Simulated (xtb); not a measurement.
Species: C₂H₂O, SMILES `C#CO` (charge 0, multiplicity 1).

Question: Give a relaxed geometry from GFN2-xTB (xtb).

Answer: One answer among several that fit: the end point of this relaxation (other conformers can exist; outside a Z-matrix the atoms follow the SMILES, hydrogens last).
Cartesian coordinates (Å) in one orientation:
```xyz
5

C      1.102     0.036    -0.173
C     -0.071    -0.158    -0.049
O     -1.346    -0.408     0.071
H      2.131     0.174    -0.292
H     -1.816     0.357     0.422
```
